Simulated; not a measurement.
A set of 12 reactions (ligand exchange), with CCSD(T)/CBS values in kJ/mol:

```csv
reaction,ΔE
`[SiH3]OB(S)S` + `[OH][GeH]([F])[SH]` → `[OH][GeH]([F])[S][SiH3]` + `OB(S)S`,26.6
`OC[S][GeH3]` + `N[SiH](F)F` → `F[SiH](F)[NH][GeH3]` + `OCS`,39.6
`C[SiH2]BO` + `OCF` → `OBOCF` + `C[SiH3]`,-157.3
`N[SiH2]N[SiH2]Cl` + `O[SiH](Cl)Cl` → `Cl[SiH2]O[SiH](Cl)Cl` + `N[SiH2]N`,-41.9
`[CH3][Sn]([SH])([Cl])[Cl]` + CH₃OH → `C[O][Sn]([CH3])([SH])[Cl]` + HCl,60.8
`C[Si](F)([SiH3])S` + `OB(O)[SiH3]` → `OB([SiH3])O[SiH3]` + `C[SiH](F)S`,-103.1
`C[CH]([AlH2])OC=O` + `BN` → `B[NH][AlH2]` + `CCOC=O`,-104.6
`[GeH3][Se][GeH3]` + `CN[SiH2]F` → `C[N]([GeH3])[SiH2]F` + `[GeH3][SeH]`,54.5
`OCBO[SiH3]` + `N[SiH](O)Cl` → `N[SiH](Cl)O[SiH3]` + `OBCO`,-27.6
`CB(C)N` + `C=C=N` → `C=C=NB(C)C` + NH₃,14.8
`C[Si](F)([SiH3])S` + CH₃SH → `CS[SiH3]` + `C[SiH](F)S`,-58.8
`CN[CH2][AlH][NH2]` + HBr → `[NH2][AlH][Br]` + `CNC`,-186.4
```

Gas-phase electronic energies from the program, PBE0-D4/def2-TZVP geometries. CBS: MP2 limit from def2 TZ/QZ plus the TZ coupled-cluster correction, frozen cores. This one scheme is used for every species. DFT in def2-TZVPP. B3LYP here is the variant with VWN-RPA as its local correlation; programs differ in this. Elements past krypton have def2 core potentials. For Br, Ge, Se, Sn outer-core shells are correlated without core-valence functions, which leaves a few kJ/mol of doubt a bond. Scalar relativity is left out up to krypton. One conformer a species, not always the lowest. Close contacts that the SMILES don't draw, and that count in the energies: O···Al 2.06 Å in `C[CH]([AlH2])OC=O`.

Question: Give the mean, mean absolute and largest difference (level minus CCSD(T)/CBS, kJ/mol) for: r2SCAN-D4, B3LYP-D4, ωB97X-V, ωB97M-V, B2PLYP, PBE, r2SCAN, B3LYP, HF/def2-TZVPP, MP2/def2-TZVPP, CCSD(T)/def2-TZVPP, SCS-MP2/def2-QZVPP, MP2/CBS(def2), CCSD/CBS(def2). (Best estimate.)

Answer: Computed: 
```
             level  mean  mean absolute  largest
         r2SCAN-D4   1.7            3.9      7.6
          B3LYP-D4   1.5            3.4     -5.2
           ωB97X-V   1.2            1.7      4.4
           ωB97M-V   0.9            2.6      5.1
            B2PLYP  -0.6            2.7     -6.5
               PBE   7.2            9.8     27.1
            r2SCAN   1.7            4.0      7.7
             B3LYP   1.4            3.4      8.0
     HF/def2-TZVPP  -6.2           14.4    -26.7
    MP2/def2-TZVPP  -2.7            3.0     -7.3
CCSD(T)/def2-TZVPP  -0.4            2.3     -5.0
SCS-MP2/def2-QZVPP  -3.3            4.4    -11.9
     MP2/CBS(def2)  -2.3            3.7     -8.9
    CCSD/CBS(def2)  -0.7            2.2     -3.6
```

The largest T1 diagnostic in the set is 0.015, for `C[CH]([AlH2])OC=O` (customary mark 0.02).

CCSD(T)/CBS is a level of theory with its own doubt, and the functionals carry their triple-zeta basis error, so these figures describe this set and don't rank the functionals.

Wall-clock times of runs on species here (2 to 14 atoms): PBE0-D4/def2-TZVPP single point (46 runs), 0.2 to 11 s each on 2 to 4 threads, plus one NVIDIA H100 GPU for 4 of the runs; B97M-V/def2-TZVPP single point (31 runs), 0.7 to 25 s each on 2 to 4 threads, plus one NVIDIA H100 GPU for 2 of the runs; MP2/def2-QZVPP single point (34 runs), 4 to 48 s each on 2 to 4 threads, plus one NVIDIA H100 GPU for 5 of the runs; PBE0-D4/def2-TZVP vibrational analysis (30 runs), 1.5 s to 3.2 min each on 2 to 4 threads, plus one NVIDIA H100 GPU for 2 of the runs. They ran on various AMD EPYC, Arm Neoverse and Intel Xeon processors (where recorded). Some hosts and some GPUs were shared, and the program was a development build.
